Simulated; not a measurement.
Consider the formal exchange of groups at a Te–Al bond: `[CH3][AlH][TeH]` + `C=CC` → `C=CC[TeH]` + `[CH3][AlH2]`.

Computed with an electronic-structure code on PBE0-D4/def2-TZVP structures; ΔE is electronic, products minus reactants. CBS: MP2 limit from def2 TZ/QZ plus the TZ coupled-cluster correction, frozen cores. This one scheme is used for every species. DFT in def2-TZVPP. HSE06 is defined as in plane-wave codes. Elements past krypton have def2 core potentials. For Te outer-core shells are correlated without core-valence functions, which leaves a few kJ/mol of doubt a bond. Each species was taken in one conformer, which may not be the lowest.

**Question.** Is it downhill or uphill in electronic energy at CCSD(T)/CBS, and by how much? (Estimate.)

**Answer.** The calculation gave: Uphill: ΔE = +164.8 kJ/mol.

**Question.** What do these levels give: LDA (SPW92), r2SCANh-D4, r2SCANh, HSE06, MP2/def2-SVP, MP2/def2-TZVPP? (An estimate is asked.)

**Answer.** Computed: LDA (SPW92) 168.5, r2SCANh-D4 173.0, r2SCANh 173.7, HSE06 173.1, MP2/def2-SVP 173.2, MP2/def2-TZVPP 165.0 kJ/mol.

Largest T1 diagnostic among the species: 0.011.

At CCSD(T), def2-SVP lies +7.7 kJ/mol from the extrapolated value and def2-TZVPP −1.1 kJ/mol. In def2-TZVPP, CCSD(T) changes the Hartree–Fock value by −12.5 kJ/mol (the triples alone add −2.1 kJ/mol) and MP2 changes it by −11.2 kJ/mol. From r2SCAN to r2SCAN0 (25 % exact exchange), in def2-TZVPP and without D4, ΔE moves by +4.6 kJ/mol.

Wall times of runs on species here (7 to 10 atoms): PBE0-D4/def2-TZVPP single point (4 runs), 1.2 to 3.1 s each; r2SCANh-D4/def2-TZVPP single point (4 runs), 1.7 to 5.5 s each; PBE0-D4/def2-TZVP relaxation (4 runs), 4.3 to 38 s each; PBE0-D4/def2-TZVP vibrational analysis (4 runs), 36 s to 1.9 min each. They ran on 2 to 4 threads of Arm Neoverse V2 (where recorded). Some hosts were shared, and the program was a development build.
